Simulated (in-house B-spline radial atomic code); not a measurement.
Configurations of Am⁴⁺, with energies counted from [Rn] 5f5. Level of theory: Dirac-Hartree-Fock, average of configuration, Fermi nucleus of rms radius 5.9048 fm; calculated with an all-electron radial atomic-structure program (B-spline basis). Energies include first-order Breit, QED and recoil terms.

Occupations are held fixed; configurations that lie above the ionisation limit could autoionise.

| configuration | E - E(ref) (eV) | highest orbital | its <r> (bohr) |
| --- | --- | --- | --- |
| [Xe] 4f14 5d10 5f5 6s2 6p5 7s1 | 32.408 | 7s1/2 | 2.947 |
| [Rn] 5f4 9p1 | 38.498 | 9p3/2 | 9.134 |
| [Rn] 5f4 6g1 | 40.172 | 6g7/2 | 8.573 |
| [Xe] 4f14 5d10 5f5 5g1 6s2 6p5 | 54.711 | 5g7/2 | 5.371 |
| [Xe] 4f14 5d10 5f5 6s2 6p5 7g1 | 61.401 | 7g7/2 | 12.41 |
| [Xe] 4f14 5d9 5f5 6s2 6p6 7p1 | 138.74 | 7p3/2 | 3.602 |
| [Xe] 4f14 5d9 5f5 6s2 6p6 8s1 | 147.53 | 8s1/2 | 5.154 |

Order these further configurations by energy, lowest first.
A. [Xe] 4f14 5d10 5f5 6s2 6p5 10g1
B. [Rn] 5f4 10p1
C. [Xe] 4f14 5d10 5f5 6s2 6p5 9s1
D. [Xe] 4f14 5d9 5f5 6s2 6p6 8g1
E. [Rn] 5f4 6d1

E (10.188 eV), B (41.72 eV), C (55.566 eV), A (64.995 eV), D (162.32 eV).

How far above the reference does [Rn] 5f4 9g1 lie?

45.488 eV; its least bound orbital is 9g7/2 with <r> = 21.88 bohr.

How far above the reference does [Xe] 4f14 5d9 5f5 6s2 6p6 7s1 lie?

131.23 eV; its least bound orbital is 7s1/2 with <r> = 2.912 bohr.

How far above the reference does [Xe] 4f14 5d9 5f5 6s2 6p6 8p1 lie?

150.72 eV; its least bound orbital is 8p3/2 with <r> = 6.066 bohr.

Run times: 16 timed runs behind this needed 1.6 to 4 s of wall time each (median 1.8 s), on one thread (processor not recorded).
